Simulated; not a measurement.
Reaction (redistribution): `P[SiH]1CS1` + `F[SiH2]F` → `F[SiH]1CS1` + `F[SiH2]P`

Isolated molecules relaxed with PBE0-D4/def2-TZVP; ΔE leaves out vibrations. CBS: MP2 limit from def2 TZ/QZ plus the TZ coupled-cluster correction, frozen cores. This one scheme is used for every species. DFT in def2-TZVPP. B3LYP here is the variant with VWN-RPA as its local correlation; programs differ in this. Each species was taken in one conformer, which may not be the lowest.

```
      level  ΔE (eV)
     PBE-D4     0.26
  r2SCAN-D4     0.26
   B3LYP-D4     0.26
   BHLYP-D4     0.28
     revPBE     0.23
       PBE0     0.25
    LC-ωPBE     0.23
HF/def2-SVP     0.25
```

Problem. What does CCSD(T)/CBS give? (Estimate.)

Solution. Computed: +0.30 eV. The listed levels differ from it by -0.04, -0.04, -0.04, -0.02, -0.07, -0.05, -0.07, -0.05 eV.

Problem. What do rigid-rotor, harmonic-oscillator terms from PBE0-D4/def2-TZVP frequencies (298.15 K, 1 bar) make of the CCSD(T)/CBS value? (An estimate is asked.)

Solution. Computed: ΔZPE = -0.01 eV, ΔH = +0.28 eV, ΔS = 6 J/(mol·K), ΔG = +0.26 eV.

Largest T1 diagnostic among the species: 0.013.

The D4 term adds +0.04 eV with B3LYP and +0.02 eV with PBE0; it sums over pairs of atoms, weighted by their polarisabilities, and B3LYP, whose exchange is more repulsive, gets the larger term. In def2-TZVPP, CCSD(T) changes the Hartree–Fock value by +0.05 eV (the triples alone add +0.02 eV) and MP2 changes it by +0.10 eV.

CCSD(T)/CBS has its own doubt, a few kJ/mol and more with outer-core shells, so smaller differences from it don't rank the levels.

Wall-clock times of runs on species here (5 to 9 atoms): CCSD(T)/def2-SVP single point (4 runs), 0.3 to 3.8 s each; PBE-D4/def2-TZVPP single point (4 runs), 0.55 to 4.4 s each; r2SCAN-D4/def2-TZVPP single point (4 runs), 1.1 to 9.5 s each; PBE0-D4/def2-TZVP vibrational analysis (4 runs), 4.1 s to 3.3 min each. They ran on 2 to 4 threads of various Arm Neoverse and Intel Xeon processors. The hosts were shared, so the times are rough. The program was a development build.
